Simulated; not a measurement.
Ideal-gas functions of `[F][GeH2][S][GeH3]` at 600 K and 1 bar, from a frequency run at PBE0-D4/def2-TZVP.

Molar mass 201.32 g/mol, point group C1 (symmetry number 1), electronic degeneracy 1, moments of inertia 120.423, 504.594, 574.931 u Å². Harmonic wavenumbers (cm⁻¹, unscaled): 32, 71, 99, 195, 386, 427, 520, 570, 587, 657, 686, 785, 832, 853, 866, 877, 2155, 2169, 2177, 2181, 2190.

Use S(trans) = R[1.5 ln M + 2.5 ln T − 1.1517]; rotational temperatures θ = 24.2544 K / I; S(rot) = R[ln(√π/σ · √(T³/θAθBθC)) + 1.5]; for each mode x = 1.438777 ν̃/T, S = R[x/(eˣ − 1) − ln(1 − e⁻ˣ)] and H = RT x/(eˣ − 1); 1 cm⁻¹ = 0.0119627 kJ/mol; R = 8.31446 J/(mol·K).

**Question.** By hand: the entropy, in J/(mol·K).

**Answer.** Translation 189.6. Rotation: θ = 0.2014, 0.0481, 0.0422 K, giving 129.4. Vibration, mode by mode: 29.66, 23.04, 20.29, 14.71, 9.25, 8.47, 7.00, 6.33, 6.13, 5.34, 5.05, 4.18, 3.83, 3.68, 3.59, 3.51, 0.29, 0.29, 0.28, 0.28, 0.27, in all 155.5. Electronic 0.0. Sum 474.5 J/(mol·K).

**Question.** By hand: H − E and G − E in kJ/mol, counted from the electronic energy.

**Answer.** Zero-point energy ½ × 19315 × 0.0119627 = 115.5; thermal vibration 43.2; translation, rotation and pV give 4 RT = 20.0. H − E = 178.7 kJ/mol, and G − E = 178.7 − 600 × 474.5/1000 = -106.0 kJ/mol.

Vibration gives 33 % of the entropy, 73.0 J/(mol·K) of it from the modes under 150 cm⁻¹: soft modes count most, and the harmonic formula is weakest for them. The sum counts one conformer and one mirror image; others add a mixing term.

Wall-clock times of runs on this molecule (9 atoms): PBE0-D4/def2-TZVP vibrational analysis, 2.2 min; PBE0-D4/def2-TZVP relaxation, 2.7 min. They ran on 4 threads of Arm Neoverse V2. The hosts were shared, so the times are rough. The program was a development build.
